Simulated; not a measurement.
Species: C2H10O2Si2 (charge 0, singlet). SMILES: C[Si](C)(O[SiH3])O
Geometry from a B3LYP-D3(BJ)/def2-TZVP optimisation:
```xyz
16

C     -1.5280    -1.3501    -0.6206
Si    -0.7512     0.1878     0.0717
C     -1.5494     0.7807     1.6450
O     -0.8685     1.3178    -1.1296
O      0.8315    -0.0915     0.4298
Si     2.2770    -0.5030    -0.2155
H     -2.5808    -1.1845    -0.8570
H     -1.0232    -1.6580    -1.5385
H     -1.4649    -2.1740     0.0931
H     -2.6086     0.9967     1.4916
H     -1.4663     0.0259     2.4298
H     -1.0676     1.6902     2.0118
H     -0.5665     2.2110    -0.9487
H      2.1143    -1.5671    -1.2355
H      2.9120     0.6755    -0.8514
H      3.1514    -0.9984     0.8702
```

Wanted: atomisation energy (electronic, to ground-state atoms), in kcal/mol. Correlated levels leave the core frozen unless marked. UHF or UKS for open shells. Spin-orbit coupling is left out. Non-relativistic. The coupled-cluster limit lacks core correlation, which all-electron functionals hold. Basis-set limits of correlation are two-point, X^-3; Hartree-Fock from the larger set.

```tsv
level	program	atomisation energy (kcal/mol)
PBE-D3(BJ)/def2-TZVPD	unnamed code + dftd3	1456.0
revPBE-D4/def2-TZVPD	unnamed code + dftd4	1426.2
PBE0/STO-3G	unnamed code	1661.1
PBE0/def2-TZVPD	unnamed code	1433.7
PBE0/def2-QZVPP	unnamed code	1437.4
r2SCAN0/def2-TZVPD	unnamed code	1433.6
HSE06-D4/def2-TZVPD	unnamed code + dftd4	1441.9
```

Estimate the value at CCSD(T)/CBS(cc-pV(T+d)Z,cc-pV(Q+d)Z) as computed with an electronic-structure code.

1459.4 kcal/mol, so HSE06-D4/def2-TZVPD differs from it by -17.5 kcal/mol.
